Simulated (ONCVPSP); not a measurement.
cadmium: ONCV pseudisation with LDA (Perdew-Wang 92), fully relativistic reference atom.

ONCVPSP 4.0.1 was run on this input:

```
# ATOM AND REFERENCE CONFIGURATION
# atsym  z   nc   nv     iexc    psfile
  Cd 48.00    9    1  -001012      upf
#
#   n    l    f
    1    0    2.00
    2    0    2.00
    2    1    6.00
    3    0    2.00
    3    1    6.00
    3    2   10.00
    4    0    2.00
    4    1    6.00
    4    2   10.00
    5    0    2.00
#
# PSEUDOPOTENTIAL AND OPTIMIZATION
# lmax
    2
#
#   l,   rc,      ep,       ncon, nbas, qcut
    0    2.00    0.00    4    7    3.70
    1    2.15    0.22    4    8    4.30
    2    2.05    0.04    4    7    4.80
#
# LOCAL POTENTIAL
# lloc, lpopt,  rc(5),   dvloc0
    4    5    1.35    3.00
#
# VANDERBILT-KLEINMAN-BYLANDER PROJECTORs
# l, nproj, debl
    0    2    1.10
    1    1    0.70
    2    2    1.50
#
# MODEL CORE CHARGE
# icmod, fcfact, rcfact
    2    0.20    1.00
#
# LOG DERIVATIVE ANALYSIS
# epsh1, epsh2, depsh
   -2.00    5.00    0.02
#
# OUTPUT GRID
# rlmax, drl
    6.00    0.01
#
# TEST CONFIGURATIONS
# ncnf
    4
# nvcnf
#   n    l    f
    1
    5    0    1.00
#
    1
    5    0    1.50
#
    2
    5    0    1.00
    5    1    1.00
#
    2
    5    0    0.00
    5    1    1.00
#
```

Command:

```bash
oncvpspr.x < Cd.dat > Cd.out
```

Resulting log (shortened: citation, most of the input echo, consistency checks and plot data are left out):

```
ONCVPSP  (Optimized Norm-Conservinng Vanderbilt PSeudopotential)
relativistic version 4.0.1

#   n    l    f        energy (Ha)
    1    0    2.00    -9.7302113D+02
    2    0    2.00    -1.4445168D+02
    2    1    6.00    -1.2749277D+02    -1.3455512D+02
    3    0    2.00    -2.6905967D+01
    3    1    6.00    -2.1673672D+01    -2.2934925D+01
    3    2   10.00    -1.4362187D+01    -1.4618770D+01
    4    0    2.00    -3.8872756D+00
    4    1    6.00    -2.3933780D+00    -2.6102774D+00
    4    2   10.00    -4.2699638D-01    -4.5280515D-01
    5    0    2.00    -2.1884925D-01

Reference configufation results
  iterations    25
  all-electron total energy (Ha)   -5.59099025D+03

Begin loop to  construct optimized pseudo wave functions
and semi-local pseudopoentials for all angular momenta

   Wellstate for l =  0  n =  6 kap= -1
     eigenvalue =   0.8812
     asymptotic potential =   1.3812
     half-point radius =  3.9378

Calculating optimized projector #   1

 for l=   0

    Fraction of norm inside rc  0.212008
    Optimizing pswf for qcut=   3.70 a_B^-1,  ecut=   6.84 Ha
    Residual kinetic energy error=  1.32D-04 Ha
 ERROR pspot:  first pseudo wave function has node,          program will stop
 ERROR pspot: try changing psp parameters for this l
```

The run stopped because the optimised pseudo-wave of the first projector has a node, so the radial equation cannot be inverted for a potential.

The run took about 0.27 s on one core of a shared server CPU.
